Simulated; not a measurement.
Values are calculated unless marked as measured or tabulated.
Tb I, 65 electrons, occupied as [Kr] 4d10 4f11 5p6 6s2 (not the ground configuration). Code: a radial shooting solver on a logarithmic mesh with Libxc functionals. Model: Dirac Kohn-Sham, AM05, spin-unpolarised, spherical densities, finite nucleus; open shells are shared between the two j in proportion to 2j + 1; Fermi nuclear charge, rms radius 5.06 fm.

Unscreened Slater integrals over Kohn-Sham orbitals (hartree). Large and small components are both included.

integral,value
"F0(4f7/2,4f7/2)",0.96241
"F2(4f7/2,4f7/2)",0.43005
"F4(4f7/2,4f7/2)",0.26510
"F6(4f7/2,4f7/2)",0.18946
"F0(4f7/2,4f5/2)",0.97609
"F2(4f7/2,4f5/2)",0.43738
"F4(4f7/2,4f5/2)",0.26980
"G2(4f7/2,4f5/2)",0.43645
"G4(4f7/2,4f5/2)",0.26926
"G6(4f7/2,4f5/2)",0.19249
"F0(4f7/2,6s1/2)",0.28850
"G3(4f7/2,6s1/2)",0.013414
"F0(4f7/2,5p3/2)",0.65088
"F2(4f7/2,5p3/2)",0.23110
"G2(4f7/2,5p3/2)",0.13764
"G4(4f7/2,5p3/2)",0.10172
"F0(4f5/2,4f5/2)",0.99012
"F2(4f5/2,4f5/2)",0.44500
"F4(4f5/2,4f5/2)",0.27471
"F0(4f5/2,6s1/2)",0.28926
"G3(4f5/2,6s1/2)",0.012463
"F0(4f5/2,5p3/2)",0.65615
"F2(4f5/2,5p3/2)",0.23033
"G2(4f5/2,5p3/2)",0.13467
"G4(4f5/2,5p3/2)",0.100000
"F0(6s1/2,6s1/2)",0.22210
"F0(6s1/2,5p3/2)",0.27905
"G1(6s1/2,5p3/2)",0.021250
"F0(5p3/2,5p3/2)",0.55899
"F2(5p3/2,5p3/2)",0.29954

Time and hardware: the calculation behind this took 0.42 s (wall time) on one thread (processor not recorded).
